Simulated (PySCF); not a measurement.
Isomers of CH7GeNOSi, mass 150.951 u with the commonest isotopes. Method: PBE0-D3(BJ)/def2-SVP geometry optimisation, gas phase in PySCF. One conformer each, none proved a minimum here; rigid rotors.

**Question.** Order these by rotational constant C, smallest first.
A. `[O:1]=[CH:2][N:3]([SiH3:4])[GeH3:5]` with O1–C2–N3–Si4 180°
B. `[O:1]=[CH:2][GeH2:3][NH:4][SiH3:5]` with O1–C2–Ge3–N4 -2°, C2–Ge3–N4–Si5 -174°
C. `[O:1]=[CH:2][NH:3][SiH2:4][GeH3:5]` with O1–C2–N3–Si4 1°, C2–N3–Si4–Ge5 1°

**Answer.** B (1087 MHz), C (1162 MHz), A (1211 MHz).

**Question.** Order these by dipole moment, smallest first.
A. `[O:1]=[CH:2][N:3]([SiH3:4])[GeH3:5]` with O1–C2–N3–Si4 180°
B. `[O:1]=[CH:2][NH:3][SiH2:4][GeH3:5]` with O1–C2–N3–Si4 1°, C2–N3–Si4–Ge5 1°
C. `[O:1]=[CH:2][GeH2:3][NH:4][SiH3:5]` with O1–C2–Ge3–N4 -2°, C2–Ge3–N4–Si5 -174°

**Answer.** C (1.84 D), A (2.54 D), B (3.21 D).

**Question.** Order these by rotational constant B, smallest first.
A. `[O:1]=[CH:2][N:3]([SiH3:4])[GeH3:5]` with O1–C2–N3–Si4 180°
B. `[O:1]=[CH:2][GeH2:3][NH:4][SiH3:5]` with O1–C2–Ge3–N4 -2°, C2–Ge3–N4–Si5 -174°
C. `[O:1]=[CH:2][NH:3][SiH2:4][GeH3:5]` with O1–C2–N3–Si4 1°, C2–N3–Si4–Ge5 1°

**Answer.** B (1376 MHz), C (1599 MHz), A (1910 MHz).

```json
{"SMILES": "O=C[N]([SiH3])[GeH3]", "point group": "Cs", "Ia (u·Å²)": "165.31", "Ib (u·Å²)": "264.61", "Ic (u·Å²)": "417.42", "κ": "-0.24", "μa (D)": "1.47", "μb (D)": "2.07", "μc (D)": "0.01"}
{"SMILES": "O=CN[SiH2][GeH3]", "point group": "–", "Ia (u·Å²)": "131.18", "Ib (u·Å²)": "316.00", "Ic (u·Å²)": "434.83", "κ": "-0.68", "μa (D)": "2.29", "μb (D)": "2.25", "μc (D)": "0.05"}
{"SMILES": "O=[CH][GeH2][NH][SiH3]", "point group": "near Cs", "Ia (u·Å²)": "110.07", "Ib (u·Å²)": "367.17", "Ic (u·Å²)": "464.81", "κ": "-0.83", "μa (D)": "1.12", "μb (D)": "1.46", "μc (D)": "0.10"}
```

Timing: 3 timed runs behind this (PBE0-D3(BJ)/def2-SVP geometry optimisation; inputs of 12 atoms) took 61 s to 2.8 min of wall time each, on one thread of Arm Neoverse N1 or Arm Neoverse V2. The hosts were shared, so the times are rough.
